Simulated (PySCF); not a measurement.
Ga(F)2(Cl)(OH2) (ClF2GaH2O), SMILES O.[F][Ga]([F])[Cl] (of its parts, which are bonded in the computed structure), neutral, multiplicity 1. Atoms are numbered in the order given.

```xyz
7

Ga     0.1188     0.1985     0.0000
F      0.8998     0.7241    -1.4843
F      0.8998     0.7241     1.4843
Cl    -1.9610    -0.2363     0.0000
O      1.2302    -1.5345     0.0000
H      1.8089    -1.4469     0.7781
H      1.8089    -1.4469    -0.7781
```
Charge 0, spin multiplicity 1.

Geometry: r2SCAN-D4/def2-SVP. The structure was generated by enumeration; whether it is a known compound was not checked.

Method: PBE0/pcSseg-1 (PySCF).

GIAO shieldings, no solvent; atoms alike by connectivity are averaged. δ = σ(ref) − σ: ¹⁹F against CFCl3 (σ = 167.2 ppm); ³⁵Cl against HCl (σ = 945.9 ppm); ¹⁷O against H2O (σ = 334.2 ppm); ¹H against TMS (σ = 31.56 ppm), references at their B3LYP-D3(BJ)/def2-TZVP geometries, non-relativistic (without spin–orbit terms, shifts of atoms bonded to Cl or Br come out too high).

Estimate the chemical shifts. (Estimate from the structure and the level; the computed values follow.)


| nucleus | atoms | count | δ (ppm) |
|---|---|---|---|
| ¹⁹F | F2, F3 | 2 | -190.1 |
| ³⁵Cl | Cl4 | 1 | -61.1 |
| ¹⁷O | O5 | 1 | 47.5 |
| ¹H | H6, H7 | 2 | 3.64 |
